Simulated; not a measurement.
Reactions of BClGaH₅Si, SMILES `[SiH3][B](Cl)[GaH2]`.

Calculated with an electronic-structure code (gas phase, PBE0-D4/def2-TZVP geometries, no zero-point term in ΔE). CCSD(T)/CBS is the MP2 limit (def2-TZVPP, def2-QZVPP) plus CCSD(T) − MP2 in def2-TZVPP, frozen cores. This one scheme is used for every species. Double bonds are as drawn, so ΔE can hold a change between cis and trans. Functionals use def2-TZVPP. B3LYP here is the variant with VWN-RPA as its local correlation; programs differ in this. For Br, Ga, Ge, Se outer-core shells are correlated without core-valence functions, which leaves a few kJ/mol of doubt a bond. Scalar relativity is left out up to krypton. One conformer a species, not always the lowest. Close contacts that the SMILES don't draw, and that count in the energies: Ga···O 2.36 Å in `O/C=[C](/Cl)[GaH2]`.

```tsv
reaction	B2PLYP (kJ/mol)	B3LYP-D4 (kJ/mol)	MP2/CBS(def2) (kJ/mol)	HF/CBS(def2) (kJ/mol)	CCSD(T)/CBS(def2) (kJ/mol)
`[SiH3][B](Cl)[GaH2]` + H₂Se → `[SiH3]B(Cl)[SeH]` + `[GaH3]`	-94	-90	-102	-91	-91
`[SiH3][B](Cl)[GaH2]` + `C/C(Cl)=C\O` → `O/C=[C](/Cl)[GaH2]` + `CB([SiH3])Cl`	-54	-49	-60	-54	-54
`[SiH3][B](Cl)[GaH2]` + CH₃OH → `[OH][GaH2]` + `CB([SiH3])Cl`	-196	-187	-204	-191	-190
`[SiH3][B](Cl)[GaH2]` + `CC([SiH3])[SiH3]` → `CB([SiH3])Cl` + `[SiH3][CH]([SiH3])[GaH2]`	-93	-89	-104	-94	-95
`[SiH3][B](Cl)[GaH2]` + `O[Si](F)(Cl)Br` → `F[Si]([SiH3])(Cl)Br` + `O[B](Cl)[GaH2]`	-55	-57	-49	-45	-48
`[SiH3][B](Cl)[GaH2]` + `[OH][GeH2][SiH3]` → `[SiH3][GeH2][GaH2]` + `OB([SiH3])Cl`	-188	-188	-188	-184	-184
`[SiH3][B](Cl)[GaH2]` + `CC(F)(F)Cl` → `Cl[BH][GaH2]` + `FC(F)(Cl)C[SiH3]`	-2	2	-5	-8	0
`[SiH3][B](Cl)[GaH2]` + `[NH2][AlH][SeH]` → `[SiH3]B(Cl)[SeH]` + `[NH2][AlH][GaH2]`	6	5	9	19	9
`[SiH3][B](Cl)[GaH2]` + `CCOCCF` → `FC[B](Cl)[GaH2]` + `CCOC[SiH3]`	-27	-28	-29	-20	-23
`[SiH3][B](Cl)[GaH2]` + H₂O → `O[B](Cl)[GaH2]` + SiH₄	-170	-164	-160	-181	-155
```

Largest T1 diagnostic: 0.015, for `[OH][GaH2]`.

Wall-clock times of runs on species here (3 to 15 atoms): PBE0-D4/def2-TZVPP single point (27 runs), 0.2 to 6.5 s each on 2 to 8 threads; PBE0-D4/def2-TZVP vibrational analysis (25 runs), 0.8 s to 7.9 min each on 2 to 8 threads, plus one NVIDIA H100 GPU for one of the runs. They ran on various AMD EPYC, Arm Neoverse and Intel Xeon processors (where recorded). Some hosts and some GPUs were shared, so the times are rough. The program was a development build.
